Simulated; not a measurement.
All-electron atom: Rf4+ in [Rn] 5f14.

Method: scalar-relativistic Kohn-Sham, PBEsol, spin-polarised, spherical densities, finite nucleus; Fermi nuclear charge, rms radius 5.95 fm (estimated from 0.836 A^(1/3) + 0.57 fm); computed with a radial shooting solver on a logarithmic mesh with Libxc functionals.

Energy parts (Ry):
total: -76898.7973
kinetic: 96163.5663
electron-nucleus: -199668.8313
Hartree: 27772.2757
exchange-correlation: -1165.8079

Orbitals (lengths in bohr, moments of r in powers of bohr; r(max) is where P^2 peaks):
orbital,occ.,eigenvalue (Ry),<r^4>,<r^2>,<r>,r(max)
1s,2,-11586.01,9.873e-08,0.0001812,0.01124,0.006355
2s,2,-2279.112,0.00001263,0.002661,0.04713,0.03948
2p,6,-1796.894,0.00001338,0.002577,0.04577,0.03521
3s,2,-599.3407,0.0004451,0.01714,0.1222,0.1130
3p,6,-469.0248,0.0005951,0.01950,0.1295,0.1191
3d,10,-376.9081,0.0004698,0.01646,0.1187,0.09804
4s,2,-165.3711,0.008492,0.07721,0.2616,0.2503
4p,6,-123.0392,0.01276,0.09390,0.2876,0.2740
4d,10,-87.93710,0.01557,0.1013,0.2970,0.2764
4f,14,-53.35977,0.01512,0.09407,0.2851,0.2349
5s,2,-41.34509,0.1324,0.3083,0.5252,0.5050
5p,6,-27.58029,0.2311,0.4037,0.5997,0.5694
5d,10,-15.31185,0.4316,0.5376,0.6882,0.6318
5f,14,-4.13906,2.025,1.033,0.9302,0.7415
6s,2,-8.53285,2.952,1.440,1.136,1.045
6p,6,-5.26254,7.491,2.264,1.422,1.274

The highest occupied level is 5f at -56.315 eV. For comparison, the ionisation energy in NIST's Atomic Spectra Database is 64 eV (theoretical). In exact Kohn-Sham theory the highest level is minus the ionisation energy, but local and semilocal functionals leave it too shallow, through self-interaction and a potential that decays too fast; potentials with the right tail come closer. The density falls to 0.001 e/bohr^3 at r = 3.04 bohr. Summed over all electrons, <r^2> = 42.73 bohr^2, which gives a Langevin (diamagnetic) susceptibility term of -33.8 x 10^-6 cm^3/mol.

Beside tabulated values, note that scalar-relativistic runs lack spin-orbit coupling.

Time and hardware: the calculation behind this took 0.45 s of wall time on one thread (processor not recorded).
